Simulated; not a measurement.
Results of a calculation; reference values are marked as such.
All-electron atom: the radon ion Rn2+ in [Hg] 6p4. Code: a radial shooting solver on a logarithmic mesh with Libxc functionals. Model: non-relativistic Kohn-Sham, BLYP, spin-unpolarised, spherical densities, point nucleus; relativity is left out, which matters for an element this heavy.

Normalised radial functions P(r) = r R(r), r in bohr:

```
   r/bohr * 4f, o 5p, + 6s (the largest magnitude, 1.6, reaches the edge; | marks zero, & curves that meet)
 0.001671                             &+
 0.002265                             &+
 0.003046                             &+
 0.004095                             &+
 0.005549                             *&
 0.007461                             *o+
  0.01011                             * &
  0.01359                             *+ o
  0.01842                             *+  o
  0.02477                             &    o
  0.03357                           + *     o
  0.04514                           + |*   o
  0.06117                           + | &
  0.08224                          o  +   *
   0.1115                      o      |  +    *
   0.1499                      o      |  +          *
   0.2015                             &                     *
   0.2731                         +   |         o                *
   0.3671                         +   |         o                *
   0.4975                          o  | +                  *
   0.6689            o                |       +   *
   0.9066        o                    |   +*
    1.219                o     +      |*
    1.652               +        o    *
    2.221                +           o*
     3.01                      +      &
    4.047                           + &
    5.484                             &
    7.374                             &
```

4f: eigenvalue -262.57 eV, 0 radial nodes, <r> = 0.399 bohr, 90 % of the charge inside 0.624 bohr. 5p: eigenvalue -139.10 eV, 3 radial nodes at r = 0.0710, 0.199, 0.473 bohr, <r> = 0.908 bohr, 90 % of the charge inside 1.30 bohr. 6s: eigenvalue -34.431 eV, 5 radial nodes at r = 0.0223, 0.0830, 0.205, 0.452, 1.01 bohr, <r> = 2.02 bohr, 90 % of the charge inside 2.88 bohr.

The run behind this took 0.1 s of wall time on one thread (processor not recorded).
